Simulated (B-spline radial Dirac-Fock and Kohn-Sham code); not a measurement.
**K-line shifts caused by a second vacancy in Bk³⁺**

System: the Bk³⁺ ion, [Rn] 5f7 7s1 (an excited configuration).

Level of theory: ΔSCF Dirac-Fock with Breit, self-energy and vacuum polarisation, finite nucleus, configuration average; a radial finite-basis atomic code. Each two-hole energy is an average over J within one jj subconfiguration, not an observable level; in light atoms, where LS coupling holds, the j-resolved values are not observed lines, and for a K spectator the Kα1 hypersatellite is nearly forbidden. Correlation and solid-state effects are left out.

Lines without a spectator: Kα2 (K-L2) 107178.3 eV, Kα1 (K-L3) 112114.2 eV, Kβ3 (K-M2) 125400.5 eV, Kβ1 (K-M3) 126563.0 eV. Shifts in eV with one spectator hole (a dash: not computed, or left out as unreliable):

```
spectator hole      Kα2      Kα1      Kβ3      Kβ1
        K (1s)  +1545.6  +1766.3  +2033.9  +2087.4
    L2 (2p1/2)   +225.5   +335.9        –   +562.0
    L3 (2p3/2)   +115.2   +146.9   +326.7        –
    M2 (3p1/2)        –    +59.1    +96.6   +116.5
    M3 (3p3/2)   +20.15        –    +63.0    +67.5
    M4 (3d3/2)    +5.40    +3.62        –        –
    M5 (3d5/2)    -1.13    +5.16        –        –
```
